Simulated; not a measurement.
The tin ion Sn+, configuration [Kr] 4d8 5p5 (not the ground configuration).

Method: scalar-relativistic Kohn-Sham, SCAN, spin-polarised, spherical densities, finite nucleus; open shells are filled with parallel spins first (spin-orbit coupling, left out, can overturn this in heavy ions); meta-GGA in the generalised Kohn-Sham scheme; Fermi nuclear charge, rms radius 4.6519 fm; computed with a radial shooting solver on a logarithmic mesh with Libxc functionals.

Energy parts (eV):
total: -168038.350
kinetic: 175449.849
electron-nucleus: -405139.407
Hartree: 66130.255
exchange-correlation: -4479.046

Orbitals (lengths in bohr, moments of r in powers of bohr; r(90%) holds 90 % of the orbital's charge):
orbital  occ.  eigenvalue (eV)     <r^2>      <r^4>  r(90%)
1s up       1        -29094.18  0.001143  3.412e-06  0.0522
1s down     1        -29094.11  0.001143  3.412e-06  0.0522
2s up       1        -4433.189   0.01855  0.0005922   0.194
2s down     1        -4432.582   0.01855  0.0005921   0.194
2p up       3        -3978.842   0.01467  0.0004271   0.178
2p down     3        -3978.311   0.01467  0.0004270   0.178
3s up       1        -884.6150    0.1310    0.02621   0.498
3s down     1        -884.3271    0.1310    0.02618   0.498
3p up       3        -734.9057    0.1319    0.02785   0.506
3p down     3        -734.5326    0.1319    0.02780   0.506
3d up       5        -505.5678    0.1174    0.02548   0.495
3d down     5        -504.9315    0.1173    0.02541   0.495
4s up       1        -164.3417    0.7434     0.8135    1.17
4s down     1        -161.6133    0.7430     0.8129    1.17
4p up       3        -118.2529    0.8646      1.140    1.27
4p down     3        -115.5199    0.8648      1.141    1.27
4d up       5         -50.4924     1.249      2.702    1.58
4d down     3         -47.8611     1.259      2.756    1.59
5p up       3         -15.2122     6.998      75.26    3.64
5p down     2         -13.8306     7.429      86.04    3.77

The highest occupied level is 5p down at -13.831 eV. Spin moment in Bohr magnetons: 3. The spin density at the nucleus is -1.125 e/bohr^3 (1s -0.261, 2s -1.122, 3s 1.208, 4s -0.951).

The run behind this took 0.25 s of wall time on one thread (processor not recorded).
